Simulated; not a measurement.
Ionisation ladder of neptunium, from Np50+ to Np55+. Each ion is in the ground configuration listed by NIST, and IE = E(next ion) - E(this ion). Method: non-relativistic Kohn-Sham, PBE, spin-polarised, spherical densities, point nucleus; open shells are filled with parallel spins first (spin-orbit coupling, left out, can overturn this in heavy ions); relativity is left out, which matters for an element this heavy; computed with a radial shooting solver on a logarithmic mesh with Libxc functionals.

| species | configuration | E (hartree) | IE, Delta-SCF (eV) | -e(HOMO) (eV) | HOMO | <r> HOMO (bohr) | IE, NIST (eV) | kind | error (eV) |
|---|---|---|---|---|---|---|---|---|---|
| Np50+ | [Kr] 4d7 | -24584.3969 | 2901.1 | 2865.5 | 4d down | 0.312 | 2894 | theory | +7.1 |
| Np51+ | [Kr] 4d6 | -24477.7818 | 2972.6 | 2936.8 | 4d down | 0.310 | 2969 | theory | +3.6 |
| Np52+ | [Kr] 4d5 | -24368.5422 | 3063.0 | 3026.3 | 4d up | 0.308 | 3041 | theory | +22.0 |
| Np53+ | [Kr] 4d4 | -24255.9797 | 3136.6 | 3099.8 | 4d up | 0.307 | 3181 | theory | -44.4 |
| Np54+ | [Kr] 4d3 | -24140.7103 | 3210.6 | 3173.6 | 4d up | 0.305 | 3255 | theory | -44.4 |
| Np55+ | [Kr] 4d2 | -24022.7222 | 3284.9 | 3247.7 | 4d up | 0.304 | 3338 | theory | -53.1 |

Reference values: NIST Atomic Spectra Database (exp. = measured, semi-emp. = semi-empirical, theory = theoretical value adopted there). The ionisation energy per charge of the ion left behind rises most, in proportion, at Np52+ ([Kr] 4d5), from 57.165 to 57.792 eV. Relativity is left out here, which matters for elements this heavy. Open shells are spherical and high-spin; term and fine-structure splittings are not resolved.

Time and hardware: 7 timed runs behind this took 0.17 to 4.4 s of wall time each (median 0.19 s), on one thread (processor not recorded).
